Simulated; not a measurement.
Reactions of CH₃BrMg (`[CH3][Mg][Br]`).

Isolated molecules relaxed with PBE0-D4/def2-TZVP; ΔE leaves out vibrations. CBS: MP2 limit from def2 TZ/QZ plus the TZ coupled-cluster correction, frozen cores. This one scheme is used for every species. DFT in def2-TZVPP. For Br, Ga, Ge, Mg outer-core shells are correlated without core-valence functions, which leaves a few kJ/mol of doubt a bond. Scalar relativity is left out up to krypton. One conformer a species, not always the lowest.

```json
{"reaction": "`[CH3][Mg][Br]` + `F[SiH](F)[GeH3]` → `C[Si](F)(F)[GeH3]` + `[MgH][Br]`", "MP2/CBS(def2) (kcal/mol)": "-4.2", "ωB97X-V (kcal/mol)": "-7.6", "HF/CBS(def2) (kcal/mol)": "-7.0", "CCSD(T)/CBS(def2) (kcal/mol)": "-5.0"}
{"reaction": "`[CH3][Mg][Br]` + `[F][Ga]([F])[Cl]` → `[CH3][Mg][F]` + `[F][Ga]([Cl])[Br]`", "MP2/CBS(def2) (kcal/mol)": "-5.5", "ωB97X-V (kcal/mol)": "-3.4", "HF/CBS(def2) (kcal/mol)": "0.2", "CCSD(T)/CBS(def2) (kcal/mol)": "-4.8"}
{"reaction": "`[CH3][Mg][Br]` + H₂O → `[OH][Mg][Br]` + CH₄", "MP2/CBS(def2) (kcal/mol)": "-32.2", "ωB97X-V (kcal/mol)": "-32.1", "HF/CBS(def2) (kcal/mol)": "-35.3", "CCSD(T)/CBS(def2) (kcal/mol)": "-30.9"}
{"reaction": "`[CH3][Mg][Br]` + H₂O → `[CH3][Mg][OH]` + HBr", "MP2/CBS(def2) (kcal/mol)": "22.2", "ωB97X-V (kcal/mol)": "22.4", "HF/CBS(def2) (kcal/mol)": "26.5", "CCSD(T)/CBS(def2) (kcal/mol)": "22.3"}
{"reaction": "`[CH3][Mg][Br]` + `C[NH][Al]([F])[Cl]` → `[F][Mg][Br]` + `C[NH][Al]([CH3])[Cl]`", "MP2/CBS(def2) (kcal/mol)": "-2.0", "ωB97X-V (kcal/mol)": "-2.8", "HF/CBS(def2) (kcal/mol)": "-1.5", "CCSD(T)/CBS(def2) (kcal/mol)": "-1.4"}
{"reaction": "`[CH3][Mg][Br]` + `[NH2][AlH][SiH2]S` → `CS[SiH2][AlH][NH2]` + `[MgH][Br]`", "MP2/CBS(def2) (kcal/mol)": "12.6", "ωB97X-V (kcal/mol)": "9.4", "HF/CBS(def2) (kcal/mol)": "10.2", "CCSD(T)/CBS(def2) (kcal/mol)": "12.1"}
```

Largest T1 diagnostic: 0.014, for `[F][Ga]([F])[Cl]`.

Wall times of runs on species here (2 to 13 atoms): PBE0-D4/def2-TZVPP single point (17 runs), 0.2 to 5.5 s each on 2 to 4 threads; wB97X-V/def2-TZVPP single point (17 runs), 0.5 to 13 s each on 2 to 4 threads; PBE0-D4/def2-TZVP relaxation (17 runs), 0.8 to 81 s each on 2 to 4 threads, plus one NVIDIA H100 GPU for one of the runs; PBE0-D4/def2-TZVP vibrational analysis (16 runs), 0.8 s to 3.3 min each on 2 to 4 threads. They ran on various AMD EPYC, Arm Neoverse and Intel Xeon processors (where recorded). Some hosts and some GPUs were shared, and the program was a development build.
